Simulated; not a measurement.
# Telling isomers of C2HFTe apart by their spectra

These gas-phase data were calculated for one isomer of C2HFTe at PBE0-D3(BJ)/def2-SVP (harmonic, unscaled wavenumbers; equilibrium rotational constants with average atomic masses):

- rotational constants: 49.51, 1.334, 1.299 GHz
- all wavenumbers above 1500 cm⁻¹: 3197, 1814

Candidates:

(1) `C#C[Te]F`, a singlet
(2) `FC1=C[Te]1`, a singlet
(3) `FC=C=[Te]`, a singlet

Which structure fits? Where the bands don't settle it, estimate the moments of inertia from typical bond lengths.

Candidate (3). No mode falls between 3300 and 3560 cm⁻¹, where the ≡C–H stretch of (1) would stand. The rotational constants decide the rest: (2) would give 14.23, 2.309, 1.987 GHz.

The same quantities for all candidates:

```tsv
	rotational constants (GHz)	wavenumbers above 1500 cm⁻¹	E above the lowest, PBE0-D3(BJ)/def2-SVP (kcal/mol)
(1)	8.744, 2.856, 2.153	3475, 2120	6.4
(2)	14.23, 2.309, 1.987	3333, 1898	9.1
(3)	49.51, 1.334, 1.299	3197, 1814	0.0
```

Harmonic stretches to hydrogen usually lie a few per cent above observed fundamentals. Atoms past krypton carry core potentials. Programs: an electronic-structure code.

Time and hardware: 6 timed runs behind this (inputs of 5 atoms) took 14 to 59 s of wall time each (median 30 s), on one thread of Arm Neoverse V1. Launch command: `dft run input.yaml --threads 1 --pin off --max-ram 2610MiB --events-out events.jsonl --progress --plain --runs-dir runs`. The hosts were shared with other jobs. The program was a development build.
